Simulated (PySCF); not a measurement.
Write Cartesian coordinates for `C#[C][GeH2][SiH3]` as optimised with PBE0-D3(BJ)/def2-SVP.

```xyz
10
C2H6GeSi angstrom
C      1.9545   -1.8367    0.7077
C      1.4534   -0.8214    0.2626
Ge     0.6007    0.7372   -0.4213
Si    -1.7446    0.4939   -0.0746
H      2.3983   -2.7342    1.1016
H      0.9427    0.8569   -1.9167
H      1.1646    1.9592    0.3242
H     -2.2126   -0.7731   -0.7117
H     -2.0328    0.4486    1.3902
H     -2.4737    1.6486   -0.6827
```

Any rigid rotation of these coordinates is as good. Atoms count from 1 in this order. The 4 heavy atoms lie in one plane (0.001 Å rms). Si4 (SiH3 silicon) is tetrahedral (angles from 109.2° to 110.0°). Ge3 (germanium bonded to C, Si and 2 H) is tetrahedral (angles from 107.8° to 111.8°).

Bonds between heavy atoms (Å): C1≡C2 1.217, C2–Ge3 1.904, Ge3–Si4 2.383.

Method: PBE0-D3(BJ)/def2-SVP geometry optimisation, gas phase in PySCF.

Point group: near Cs, missed by 0.17 Å at most; the miss may be what the optimiser left on a soft mode. No frequency check.

The run took 29 s on Arm Neoverse V1, one thread, shared host with 32 logical CPUs at a one-minute load of 32, and the process peaked at 0.44 GiB of memory. That covers the optimisation of the geometry.
